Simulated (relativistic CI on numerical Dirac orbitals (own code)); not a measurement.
# Forbidden lines of Bk87+

Computed by Dirac-Coulomb-Breit CI, KLI orbitals optimised for each configuration, model QED (radiative potential, 1s self-energy scaled to tabulated hydrogen-like ionisation energies), unscaled Slater integrals (own radial code, finite nucleus).

Configurations in the expansion (outside the closed core 1s2): 2s²2p⁶, 2s²2p⁵3s, 2s²2p⁵3p, 2s²2p⁵3d, 2s2p⁶3s, 2s2p⁶3p, 2s2p⁶3d, 2s²2p⁵4s, 2s²2p⁵4p, 2s²2p⁵4d, 2s²2p⁵4f, 2s²2p⁴3s², 2s²2p⁴3s3p, 2s²2p⁵5s, 2s²2p⁴3s3d, 2s²2p⁵5p, 2s²2p⁴3p², 2s²2p⁵5d, 2s²2p⁵5f, 2s²2p⁵5g, 2s²2p⁴3p3d, 2s2p⁶4s, 2s2p⁵3s², 2s²2p⁴3d², 2s2p⁶4p, 2s2p⁶4d, 2s2p⁶4f, 2s2p⁵3s3p, 2s2p⁵3s3d, 2s2p⁵3p², 2s2p⁵3p3d, 2s2p⁶5s, 2s2p⁶5p, 2s2p⁶5d, 2s2p⁶5f, 2s2p⁶5g. Levels of other configurations are missing.

```
λ vac (nm)               Lower               Upper  Type   A (s⁻¹)  E lower (eV)  E upper (eV)
   0.04508      2s²2p⁶ ¹S0 [1]   2s2p⁶4d ¹D2 [117]    E2  2.12e+13           0.0       27500.7
   0.04629      2s²2p⁶ ¹S0 [1]  2s²2p⁵4f ³F2 [109]    E2  2.45e+13           0.0       26785.8
   0.04675      2s²2p⁶ ¹S0 [1]   2s²2p⁵4p ³D2 [99]    E2  3.13e+12           0.0       26518.8
   0.05140      2s²2p⁶ ¹S0 [1]   2s²2p⁵5f ¹D2 [83]    E2  2.97e+13           0.0       24119.4
   0.05562      2s²2p⁶ ¹S0 [1]    2s2p⁶3d ¹D2 [61]    E2  7.47e+13           0.0       22289.6
   0.05642      2s²2p⁶ ¹S0 [1]    2s2p⁶3d ³D2 [59]    E2  4.32e+13           0.0       21976.0
   0.05703      2s²2p⁶ ¹S0 [1]   2s²2p⁵4f ¹D2 [53]    E2  4.64e+13           0.0       21738.7
   0.05910      2s²2p⁶ ¹S0 [1]   2s²2p⁵3p ³P1 [31]    M1  6.82e+11           0.0       20978.1
   0.05911      2s²2p⁶ ¹S0 [1]   2s²2p⁵3p ³D2 [30]    E2  6.76e+12           0.0       20976.4
   0.07552      2s²2p⁶ ¹S0 [1]  2s²2p⁵3d ¹D°2 [15]    M2  1.23e+12           0.0       16416.6
   0.07801      2s²2p⁶ ¹S0 [1]    2s²2p⁵3p ³P2 [8]    E2  5.11e+12           0.0       15893.9
   0.08584      2s²2p⁶ ¹S0 [1]    2s²2p⁵3p ³P1 [5]    M1  6.15e+11           0.0       14444.3
   0.08584      2s²2p⁶ ¹S0 [1]    2s²2p⁵3p ³D2 [4]    E2  4.78e+12           0.0       14444.1
   0.24003    2s²2p⁵3p ³P1 [5]   2s²2p⁵3p ³P0 [21]    M1  1.11e+12       14444.3       19609.7
   0.24240  2s²2p⁵3d ³F°4 [14]  2s²2p⁵3d ³F°3 [43]    M1  6.72e+11       16404.7       21519.6
   0.24298    2s²2p⁵3p ³D3 [6]   2s²2p⁵3p ³D2 [30]    M1  7.75e+11       15873.7       20976.4
   0.24312  2s²2p⁵3d ³F°3 [11]  2s²2p⁵3d ³F°2 [32]    M1  7.71e+11       16108.7       21208.5
   0.24389   2s²2p⁵3s ¹P°1 [3]  2s²2p⁵3s ³P°0 [18]    M1  1.09e+12       14221.7       19305.3
   0.24389    2s²2p⁵3p ³D2 [4]   2s²2p⁵3p ³D1 [20]    M1  9.08e+11       14444.1       19527.6
   0.24390    2s²2p⁵3p ³P1 [5]   2s²2p⁵3p ³D1 [20]    M1  1.81e+11       14444.3       19527.6
```

Terms are leading LS components. Brackets give the number of a level in order of energy, since labels repeat. The list gives strong lines, with weight on those to low levels, among the lowest 121 of 838 levels, so that lines to higher ones, which can be the strongest, are missing. Levels whose partners in the same complex of configurations lie outside the list can be far off, and so can their lines. Rates are taken at the computed energies, electric ones in the length gauge.

At this charge energies of transitions that change n are usually good to better than 1 %, and those within a shell (Δn = 0) to a few per cent.

LS names give the leading component of a level, which can be under half, so a name can repeat, a term be missing and a line seem to break the LS rules.

Run time: the calculation behind this took 2.6 s on one thread (processor not recorded).
